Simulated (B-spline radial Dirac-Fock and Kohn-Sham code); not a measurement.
Z = 118 (oganesson), transition energy 121 keV. The computed values come from a B-spline atomic structure program: a Dirac-Hartree-Slater potential of the neutral atom with a Latter tail (no hole, which puts coefficients of high multipoles low close above an edge), finite nucleus with surface currents. The K shell is not open to conversion at this energy. Subshells that would emit electrons below 1 keV are left out.

**Question.** A pure transition shows α(L) = 35.4, L1/L2 = 4.09 and L1/L3 = 786. What is its multipolarity?
A. M4
B. E3
C. E2
D. M3
E. E4
F. M1
G. E1
H. M2

**Answer.** F. For comparison, α(L), L1/L2, L1/L3 are E1 0.114, 0.668, 1.23; E2 43.4, 0.0898, 0.248; E3 602, 0.0581, 0.224; E4 4850, 0.0457, 0.175; M2 286, 8.02, 4.20; M3 3240, 7.76, 0.489; M4 34900, 6.94, 0.155.
